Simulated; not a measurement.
Reactions of `BOC(F)=CC`.

Program: an electronic-structure code. Geometries: PBE0-D4/def2-TZVP. ΔE: electronic, gas phase. CCSD(T)/CBS adds triple-zeta CCSD(T) − MP2 to the extrapolated MP2 energy (def2 sets, frozen cores). This one scheme is used for every species, atoms too. Double bonds are as drawn, so ΔE can hold a change between cis and trans. Functionals use def2-TZVPP. Open shells (•) are unrestricted, without spin–orbit coupling. Spin–orbit coupling would lower the free atoms: a little for B, C, F, O. Bonds to Se are less sure, by a few kJ/mol each and by 10 to 20 or more in all where they break to atoms, as the def2 sets lack core-valence functions. Scalar relativity is left out up to krypton. Each species was taken in one conformer, which may not be the lowest.

```tsv
reaction	CCSD(T)/CBS(def2) (kcal/mol)
`BO/C(F)=C/C` → B• + 3 C• + F• + 6 H• + O•	?
`BO/C(F)=C/C` + `CC[SiH](O)F` → `BC[SiH](O)F` + `C/C=C(\F)OC`	35.2
`BO/C(F)=C/C` + H₂Se → `C/C=C(\F)[SeH]` + `BO`	-4.6
`BO/C(F)=C/C` → `CB(O)/C=C/F`	-31.6
`BO/C(F)=C/C` + `CO[SiH]([SiH3])Cl` → `BO[SiH]([SiH3])Cl` + `C/C=C(\F)OC`	-1.9
`BO/C(F)=C/C` + CH₃OH → `C/C=C(\F)OC` + `BO`	?
`BO/C(F)=C/C` → `CB/C(F)=C\O`	20.9
```

Question: Fill in the missing values. (Estimate.)

Answer: Computed: `BO/C(F)=C/C` → B• + 3 C• + F• + 6 H• + O•: +1174.4 kcal/mol; `BO/C(F)=C/C` + CH₃OH → `C/C=C(\F)OC` + `BO`: -5.5 kcal/mol.

Largest T1 diagnostic: 0.014, for B•.

Wall-clock times of runs on species here (3 to 13 atoms): PBE0-D4/def2-TZVPP single point (12 runs), 0.56 to 4.2 s each; CCSD(T)/def2-TZVPP single point (12 runs), 1.4 s to 5.7 min each. They ran on 2 to 4 threads of various AMD EPYC and Arm Neoverse processors (where recorded). Some hosts were shared, and the program was a development build.
